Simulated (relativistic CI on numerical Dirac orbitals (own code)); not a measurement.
## Inner-shell lines of Cm XCI

These numbers are calculated, not measured: Dirac-Coulomb-Breit CI, orbitals from a KLI potential per configuration, model QED (radiative potential, 1s self-energy scaled to tabulated hydrogen-like ionisation energies), valence Slater integrals scaled by 0.9 (own radial code, finite nucleus).

Configurations in the expansion: 1s2.2s2.2p2, 1s.2s2.2p3, 1s.2s2.2p2.3p, 1s.2s.2p3.3p, 1s2.2s.2p3, 1s.2s.2p4. Levels of other configurations are missing.

The table holds the strongest lines. The upper levels have an inner-shell vacancy. Auger decay, open to those above the ionisation limit, is not computed, and radiative decays to configurations outside the model are missing too. Absolute energies can be off by a few tenths of a per cent, and at this charge the scaling can make term splittings too narrow, so close lines can change order. LS names give the leading component, which can be well under half, for lower levels too. Brackets number the levels in order of energy.

```tsv
E (eV)	Upper	Lower	A (s⁻¹)	gA (s⁻¹)
105408.5	1s.2s.2p4 5P_3 [24]	1s2.2s.2p3 3D°_3 [9]	2.30e+16	1.61e+17
105446.5	1s.2s.2p4 5P_3 [24]	1s2.2s.2p3 5S°_2 [8]	2.89e+16	2.03e+17
105502.7	1s.2s2.2p3 1P°_1 [17]	1s2.2s2.2p2 1D_2 [3]	4.52e+16	1.36e+17
105516.8	1s.2s2.2p3 3D°_3 [18]	1s2.2s2.2p2 3P_2 [6]	3.55e+16	2.48e+17
105516.8	1s.2s.2p4 3D_3 [32]	1s2.2s.2p3 3P°_2 [14]	3.51e+16	2.46e+17
105538.3	1s.2s2.2p3 5S°_2 [19]	1s2.2s2.2p2 3P_2 [6]	3.23e+16	1.62e+17
110454.5	1s.2s2.2p3 1P°_1 [17]	1s2.2s2.2p2 3P_0 [1]	5.72e+16	1.72e+17
110463.2	1s.2s.2p4 1P_1 [27]	1s2.2s.2p3 1P°_1 [5]	7.21e+16	2.16e+17
110486.3	1s.2s.2p4 3P_2 [25]	1s2.2s.2p3 3P°_2 [4]	6.65e+16	3.33e+17
110543.8	1s.2s2.2p3 5S°_2 [19]	1s2.2s2.2p2 1D_2 [3]	3.32e+16	1.66e+17
110572.9	1s.2s.2p4 3D_3 [32]	1s2.2s.2p3 3D°_3 [9]	3.88e+16	2.72e+17
110594.7	1s.2s2.2p3 3S°_1 [20]	1s2.2s2.2p2 3P_1 [2]	7.15e+16	2.14e+17
110633.0	1s.2s.2p4 3D_1 [37]	1s2.2s.2p3 1D°_2 [12]	6.13e+16	1.84e+17
110694.1	1s.2s2.2p3 3D°_2 [22]	1s2.2s2.2p2 1D_2 [3]	4.55e+16	2.27e+17
110705.4	1s.2s.2p4 3D_2 [35]	1s2.2s.2p3 3D°_3 [9]	3.84e+16	1.92e+17
110715.8	1s.2s.2p4 5P_1 [34]	1s2.2s.2p3 5S°_2 [8]	5.95e+16	1.78e+17
110774.1	1s.2s2.2p3 3P°_2 [30]	1s2.2s2.2p2 3P_2 [6]	4.35e+16	2.17e+17
110809.1	1s.2s.2p4 1D_2 [38]	1s2.2s.2p3 1D°_2 [12]	3.39e+16	1.69e+17
110827.9	1s.2s.2p4 5P_1 [42]	1s2.2s.2p3 3P°_2 [14]	7.16e+16	2.15e+17
110834.4	1s.2s2.2p3 1P°_1 [31]	1s2.2s2.2p2 3P_2 [6]	7.16e+16	2.15e+17
```

Timing: the run behind this took 0.35 s on one thread (processor not recorded).
